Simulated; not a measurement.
Consider the redistribution: `C=[CH][AlH][F]` + `OCB(F)O[SiH3]` → `C=[CH][Al]([F])[F]` + `OCBO[SiH3]`.

Program: an electronic-structure code. Geometries: PBE0-D4/def2-TZVP. ΔE: electronic, gas phase. CBS: MP2 limit from def2 TZ/QZ plus the TZ coupled-cluster correction, frozen cores. Functionals use def2-TZVPP. Each species was taken in one conformer, which may not be the lowest.

| species | PBE0 energy (Eh) |
| --- | --- |
| `C=[CH][AlH][F]` | -420.70846 |
| `OCB(F)O[SiH3]` | -606.17606 |
| `C=[CH][Al]([F])[F]` | -519.99415 |
| `OCBO[SiH3]` | -506.89798 |

Work out ΔE.

ΔE = (-519.99415) + (-506.89798) − (-420.70846) − (-606.17606) = -0.00761 Eh = -0.21 eV. CCSD(T)/CBS gives -0.30 eV.

Largest T1 diagnostic among the species: 0.013.

The D4 term adds +0.05 eV with B3LYP and +0.02 eV with PBE0; it sums over pairs of atoms, weighted by their polarisabilities, and B3LYP, whose exchange is more repulsive, gets the larger term.

B3LYP here is the variant with VWN-RPA as its local correlation; programs differ in this.

Wall times of runs on species here (8 to 12 atoms): PBE0-D4/def2-TZVPP single point (4 runs), 1.5 to 3.5 s each; CCSD(T)/def2-TZVPP single point (4 runs), 17 s to 6 min each. They ran on 2 to 4 threads of Arm Neoverse V1 (where recorded). Some hosts were shared with other jobs. The program was a development build.
